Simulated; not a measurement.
The B1–H2 bond of CH7BO (SMILES BC.O) is stretched (multiplicity 1, the rest rigid).
Geometry at rest (charge 0, multiplicity 1):
```
atom    x (Å)    y (Å)    z (Å)
----  -------  -------  -------
B      0.6723  -0.2446  -0.2317
H      1.3179  -0.9794   0.4684
H      1.3260   0.5245  -0.8949
C     -0.6425  -0.8307  -0.9008
H     -1.2709  -0.0731  -1.3842
H     -1.2691  -1.3956  -0.2049
H     -0.3490  -1.5258  -1.6952
O      0.0480   0.8538   1.0272
H     -0.4528   1.5601   0.5970
H      0.8072   1.2659   1.4600
```

Cores are frozen in the correlated methods.

Run with an electronic-structure code (Gaussian basis) for Hartree–Fock, density functionals and correlated methods. Values without a source in brackets are computed.

Energies above the point at 1.203 Å (the B3LYP-D3(BJ) bond length), FIC-MRCISD+Q on CASSCF(2,2)/cc-pVDZ (kcal/mol): 6.15 at 1.083 Å; 2.09 at 1.323 Å; 104.84 at 3.849 Å.

Take the last value as the depth D of a Morse curve D(1 − e^(−a(R − R₀)))², fit a and R₀ to the two near points, and test it at 1.624 and 2.105 Å.


With D = 104.8, both near points (counted from the curve's value at 1.203 Å) are met by a = 1.56 Å⁻¹ and R₀ = 1.223 Å, so k = 2Da² = 509 kcal/(mol Å²). The curve then gives 22.5 and 58.4 kcal/mol; the level itself gives 22.1 and 58.7, so Morse is off by 0.4 and -0.3.

The program is a code for electronic structure.
